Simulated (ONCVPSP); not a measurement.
# Pseudopotential generation for protactinium: ONCV, LDA (Perdew-Zunger), scalar-relativistic.

ONCVPSP 4.0.1 input, shortened (lines: element, Z, core and valence counts, functional; n l f; lmax; l rc ep ncon nbas qcut; lloc lpopt rc5 dvloc0; l nproj debl; icmod fcfact rcfact), LDA (Perdew-Zunger), scalar-relativistic:

```
  Pa 91.00   13    5        3      upf
    1    0    2.00
    2    0    2.00
    2    1    6.00
    3    0    2.00
    3    1    6.00
    3    2   10.00
    4    0    2.00
    4    1    6.00
    4    2   10.00
    4    3   14.00
    5    0    2.00
    5    1    6.00
    5    2   10.00
    5    3    2.00
    6    0    2.00
    6    1    6.00
    6    2    1.00
    7    0    2.00
    3
    0    2.54    0.00    4    7    3.90
    1    2.04    0.00    3    6    6.40
    2    2.82    0.00    4    8    3.20
    3    1.64    0.00    4    8    9.10
    4    5    1.14    1.00
    0    2    2.30
    1    2    0.50
    2    2    2.80
    3    2    2.80
    1    0.15    0.00
```

In the p channel the program set the typed energies aside and used -0.828, 0.250 Ha.

All-electron outer shells of the reference configuration (LDA (Perdew-Zunger), scalar-relativistic, ld1.x):

```tsv
shell	level (eV)	outermost node (bohr)	outermost maximum (bohr)
5d	-93.14	0.43	0.82
6s	-45.90	0.80	1.39
6p	-22.53	0.91	1.65
7s	-4.33	1.79	3.54
6d	-2.51	1.10	2.49
5f	-2.50	0.45	1.11
```

What the tests gave:

```
Cutoffs needed             : 36 Ha and 40 Ha (the cutoffs (Ha) at which the residual kinetic energy of the hardest occupied pseudo-wave falls to 1 and 0.1 mHa per electron)
Ghost test                 : ghosts flagged at negative energy: s at -181.7 eV, p at -59.6 eV; GHOST(+) flagged for d at 74.3 eV; a true bound ghost makes a file unfit for plane-wave use
Configuration tests        : 1 of 4 tests not solved or not reliable
rms error of d²Exc/dni dnj : 6.72 mHa without and 1.37 mHa with the model core
```

Generation and tests took about 4.9 s on one core of a shared server CPU.
